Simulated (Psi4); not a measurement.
H$_{3}$BF$_{3}$N, triplet, at the geometry of the source list (a higher spin typed on purpose: for a closed-shell molecule this is an excited state); CCSD/STO-3G run with Psi4.

Here is a job for Psi4.
```
memory 2 GB

molecule {
0 3
B    -0.10450000    0.52980000    0.66980000
F     1.15300000    0.88640000    1.00610000
F    -0.73210000   -0.22820000    1.59350000
F    -0.85430000    1.53830000    0.17730000
N     0.10540000   -0.53430000   -0.67550000
H    -0.51130000   -0.22850000   -1.42320000
H    -0.13300000   -1.47620000   -0.37730000
H     1.07680000   -0.48730000   -0.97070000
}

set {
  basis sto-3g
  reference uhf
}

energy('ccsd')
print_variables()
```

Q: Predict the main parts of the log of this Psi4 run.

A: 
```
   => Loading Basis Set <=

    Name: STO-3G
    Role: ORBITAL
    Keyword: BASIS

         ---------------------------------------------------------
                                   SCF
               by Justin Turney, Rob Parrish, Andy Simmonett
                          and Daniel G. A. Smith
                              UHF Reference
         ---------------------------------------------------------

  ==> Geometry <==

    Molecular point group: c1
    Full point group: C1

    Geometry (in Angstrom), charge = 0, multiplicity = 3:

       Center              X                  Y                   Z               Mass
    ------------   -----------------  -----------------  -----------------  -----------------
         B           -0.016619504717     0.084413033679     0.106726518032    11.009305360000
         F            1.240880495283     0.441013033679     0.443026518032    18.998403162730
         F           -0.644219504717    -0.673586966321     1.030426518032    18.998403162730
         F           -0.766419504717     1.092913033679    -0.385773481968    18.998403162730
         N            0.193280495283    -0.979686966321    -1.238573481968    14.003074004430
         H           -0.423419504717    -0.673886966321    -1.986273481968     1.007825032230
         H           -0.045119504717    -1.921586966321    -0.940373481968     1.007825032230
         H            1.164680495283    -0.932686966321    -1.533773481968     1.007825032230

  Running in c1 symmetry.

  Rotational constants: A =      0.16776  B =      0.15425  C =      0.15425 [cm^-1]
  Rotational constants: A =   5029.26818  B =   4624.42929  C =   4624.34952 [MHz]
  Nuclear repulsion =  191.968887633066061

  Charge       = 0
  Multiplicity = 3
  Electrons    = 42
  Nalpha       = 22
  Nbeta        = 20

  ==> Algorithm <==

  SCF Algorithm Type is PK.
  DIIS enabled.
  MOM disabled.
  Fractional occupation disabled.
  Guess Type is SAD.
  Energy threshold   = 1.00e-08
  Density threshold  = 1.00e-08
  Integral threshold = 1.00e-12

  ==> Primary Basis <==

  Basis Set: STO-3G
    Blend: STO-3G
    Number of shells: 18
    Number of basis functions: 28
    Number of Cartesian functions: 28
    Spherical Harmonics?: true
    Max angular momentum: 1

  ==> Integral Setup <==

  Using in-core PK algorithm.
   Calculation information:
      Number of atoms:                   8
      Number of AO shells:              18
      Number of primitives:             54
[...]
  @UHF Final Energy:  -373.60204498068748
    Total Energy =                       -373.6020449806874808
[...]
             10   2         0.0127817338
             11   7         0.0126658349
             10   6         0.0126313281

    Largest TIJAB Amplitudes:
     20  19   5   4        -0.0115463530
     14  13   5   4        -0.0113850429
     15  11   1   0         0.0100138086
     15  10   2   0         0.0100137904
     19  17   5   0         0.0082914818
     19  16   4   0         0.0082850048
     20  17   4   0        -0.0082804596
     20  16   5   0         0.0082728242
     20  16   3   0        -0.0080265680
     19  17   3   0         0.0080142386

    Largest Tijab Amplitudes:
     18  16   5   0        -0.0284377109
     19  17   5   0         0.0284170035
     19  17   4   0         0.0221898552
     18  16   4   0        -0.0210164016
     18  17   6   0         0.0185392555
     19  16   6   0        -0.0185356713
     18  16   7   0        -0.0185273602
     19  17   7   0        -0.0185222728
     14   8   1   0        -0.0176963529
     14  13   7   0         0.0167239403

    Largest TIjAb Amplitudes:
     15  14   0   0        -0.0631319900
     10  10   2   2         0.0539819126
     11  11   1   3        -0.0535434577
     21  11   1   0        -0.0511490787
     21  10   2   0        -0.0511374639
     21  14   0   0         0.0502899097
     20  19   3   0        -0.0382264388
     19  18   3   0         0.0381672941
     21  10   2   3         0.0357683260
     21  11   2   2        -0.0346210648

    SCF energy       (wfn)                    = -373.602044980687481
    Reference energy (file100)                = -373.602044980687879

    Opposite-spin MP2 correlation energy      =   -0.118553974135803
    Same-spin MP2 correlation energy          =   -0.029968793879697
    Singles MP2 correlation energy            =   -0.000000000000000
    MP2 correlation energy                    =   -0.148522768015501
      * MP2 total energy                      = -373.750567748703361

    Opposite-spin CCSD correlation energy     =   -0.156896148222919
    Same-spin CCSD correlation energy         =   -0.032394078361385
    Singles CCSD correlation energy           =   -0.000000000000000
    CCSD correlation energy                   =   -0.189290226584304
      * CCSD total energy                     = -373.791335207272198

  Variable Map:
  ----------------------------------------------------------------------------
[...]
  Array Variable Map:
  ----------------------------------------------------------------------------
[...]
[...]
```
